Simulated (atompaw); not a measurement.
Nd PAW (atompaw): all-electron and pseudo phase curves

```json
{
  "Element": "neodymium (Nd)",
  "Generator": "atompaw 4.2.0.5",
  "Type": "PAW",
  "Functional": "PBE",
  "Relativity": "scalar-relativistic",
  "Frozen core": "[Kr] 4d10",
  "Valence charge": "14",
  "Reference configuration": "4f3 5s2 5p6 5d1 6s2 6p0",
  "Partial waves": "5s (bound): rc 2.30 bohr; 6s (bound): rc 2.15 bohr; 5p (bound): rc 2.90 bohr; 6p (bound, empty): rc 3.00 bohr; 5d (bound): rc 3.00 bohr; 5d channel at 4.05 Ry: rc 3.00 bohr; 4f (bound): rc 1.45 bohr; 4f channel at -0.1 Ry: rc 1.45 bohr",
  "Local potential": "vpsmatchnc scheme with l = 4 at 0 Ry, radius 1.95 bohr",
  "Core correction": "smooth core density matched at 2.80 bohr",
  "Augmentation charge": "sinc compensation charge, radius 2.95 bohr; PAW radius 3.00 bohr; waves and projectors: custom polynom vanderbiltortho"
}
```

The phase is arctan(r·u′/u) with u = r·R(r), unwrapped; energies in Ry, scanned from -5 to 5 Ry. A pole is an energy at which the radial function vanishes at the test radius. The pseudo phase is shifted by a multiple of π to meet the all-electron one at the reference energy, and phase errors are pseudo minus all-electron; the curves can meet again beyond the range given. Levels narrower than the energy grid can be missing from the lists of poles.

```
channel  radius (bohr)  reference energy (Ry)  poles, all-electron      poles, pseudo  unbroken range about the reference energy with phases within 0.05 rad  phase error 1 Ry above the reference energy (rad)
      s           3.01                  -0.28          -3.15, 2.53        -3.15, 2.52                                                        the whole range                                             +0.000
      p           3.01                  -0.10          -1.64, 3.75  -1.64, 1.78, 4.40                                                              below 0.8                                             -0.095
      d           3.01                  -0.21                 0.53               0.52                                                              below 2.5                                             -0.004
      f           3.01                  -0.51          -0.47, 3.16        -0.47, 3.17                                                        the whole range                                             +0.000
```

Note: ghost state, extra bound levels that the all-electron valence spectrum of the same l lacks: s at -8824.2 eV. A true bound ghost makes a file unfit for plane-wave use.

Phases in the s channel:

```json
{"E (Ry)": "-5.00", "all-electron": "1.400", "pseudo": "1.400"}
{"E (Ry)": "-4.76", "all-electron": "1.393", "pseudo": "1.393"}
{"E (Ry)": "-4.52", "all-electron": "1.385", "pseudo": "1.385"}
{"E (Ry)": "-4.28", "all-electron": "1.376", "pseudo": "1.376"}
{"E (Ry)": "-4.04", "all-electron": "1.362", "pseudo": "1.362"}
{"E (Ry)": "-3.80", "all-electron": "1.342", "pseudo": "1.342"}
{"E (Ry)": "-3.56", "all-electron": "1.298", "pseudo": "1.298"}
{"E (Ry)": "-3.32", "all-electron": "0.946", "pseudo": "0.946"}
{"E (Ry)": "-3.08", "all-electron": "-1.651", "pseudo": "-1.651"}
{"E (Ry)": "-2.84", "all-electron": "-1.733", "pseudo": "-1.733"}
{"E (Ry)": "-2.60", "all-electron": "-1.766", "pseudo": "-1.766"}
{"E (Ry)": "-2.36", "all-electron": "-1.789", "pseudo": "-1.789"}
{"E (Ry)": "-2.12", "all-electron": "-1.812", "pseudo": "-1.812"}
{"E (Ry)": "-1.88", "all-electron": "-1.836", "pseudo": "-1.836"}
{"E (Ry)": "-1.64", "all-electron": "-1.865", "pseudo": "-1.865"}
{"E (Ry)": "-1.40", "all-electron": "-1.899", "pseudo": "-1.899"}
{"E (Ry)": "-1.16", "all-electron": "-1.945", "pseudo": "-1.945"}
{"E (Ry)": "-0.92", "all-electron": "-2.008", "pseudo": "-2.008"}
{"E (Ry)": "-0.68", "all-electron": "-2.101", "pseudo": "-2.101"}
{"E (Ry)": "-0.44", "all-electron": "-2.253", "pseudo": "-2.253"}
{"E (Ry)": "-0.20", "all-electron": "-2.525", "pseudo": "-2.525"}
{"E (Ry)": "0.04", "all-electron": "-3.022", "pseudo": "-3.022"}
{"E (Ry)": "0.28", "all-electron": "-3.647", "pseudo": "-3.647"}
{"E (Ry)": "0.52", "all-electron": "-4.072", "pseudo": "-4.072"}
{"E (Ry)": "0.76", "all-electron": "-4.302", "pseudo": "-4.302"}
{"E (Ry)": "1.00", "all-electron": "-4.433", "pseudo": "-4.433"}
{"E (Ry)": "1.24", "all-electron": "-4.517", "pseudo": "-4.517"}
{"E (Ry)": "1.48", "all-electron": "-4.575", "pseudo": "-4.575"}
{"E (Ry)": "1.72", "all-electron": "-4.619", "pseudo": "-4.619"}
{"E (Ry)": "1.96", "all-electron": "-4.652", "pseudo": "-4.652"}
{"E (Ry)": "2.20", "all-electron": "-4.681", "pseudo": "-4.681"}
{"E (Ry)": "2.44", "all-electron": "-4.705", "pseudo": "-4.705"}
{"E (Ry)": "2.68", "all-electron": "-4.726", "pseudo": "-4.726"}
{"E (Ry)": "2.92", "all-electron": "-4.746", "pseudo": "-4.746"}
{"E (Ry)": "3.16", "all-electron": "-4.765", "pseudo": "-4.765"}
{"E (Ry)": "3.40", "all-electron": "-4.784", "pseudo": "-4.784"}
{"E (Ry)": "3.64", "all-electron": "-4.804", "pseudo": "-4.804"}
{"E (Ry)": "3.88", "all-electron": "-4.825", "pseudo": "-4.825"}
{"E (Ry)": "4.12", "all-electron": "-4.848", "pseudo": "-4.848"}
{"E (Ry)": "4.36", "all-electron": "-4.875", "pseudo": "-4.876"}
{"E (Ry)": "4.60", "all-electron": "-4.908", "pseudo": "-4.909"}
{"E (Ry)": "4.84", "all-electron": "-4.951", "pseudo": "-4.952"}
```

The atompaw run behind this took 15 s on one thread (processor not recorded).
